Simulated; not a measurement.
Values are calculated unless marked as measured or tabulated.
All-electron atom: Mc in [Rn] 5f14 6d10 7s2 7p3 (a chosen configuration; the ground configuration is not known). Code: a radial shooting solver on a logarithmic mesh with Libxc functionals. Model: scalar-relativistic Kohn-Sham, Wu-Cohen GGA, spin-polarised, spherical densities, point nucleus; open shells are filled with parallel spins first (spin-orbit coupling, left out, can overturn this in heavy ions).

Unscreened Slater integrals over Kohn-Sham orbitals (hartree). They are taken over the spin-up orbitals.

integral,value
"F0(7p,7p)",0.28003
"F2(7p,7p)",0.15065
"F0(7p,7s)",0.32940
"G1(7p,7s)",0.15013
"F0(7p,6d)",0.34660
"F2(7p,6d)",0.11243
"G1(7p,6d)",0.048733
"G3(7p,6d)",0.038702
"F0(7p,6p)",0.35685
"F2(7p,6p)",0.078618
"G0(7p,6p)",0.011146
"G2(7p,6p)",0.015557
"F0(7s,7s)",0.43913
"F0(7s,6d)",0.49613
"G2(7s,6d)",0.16983
"F0(7s,6p)",0.53013
"G1(7s,6p)",0.066944
"F0(6d,6d)",0.61012
"F2(6d,6d)",0.32593
"F4(6d,6d)",0.21977
"F0(6d,6p)",0.69251
"F2(6d,6p)",0.34591
"G1(6d,6p)",0.39221
"G3(6d,6p)",0.24840
"F0(6p,6p)",0.83376
"F2(6p,6p)",0.45743

Derived for the open shells (J is the average intra-shell exchange parameter used in DFT+U). 7p: J = F2/5 = 0.03013 hartree.

Time and hardware: the calculation behind this needed 0.44 s on one thread of Arm Neoverse V2. The host was shared with other jobs.
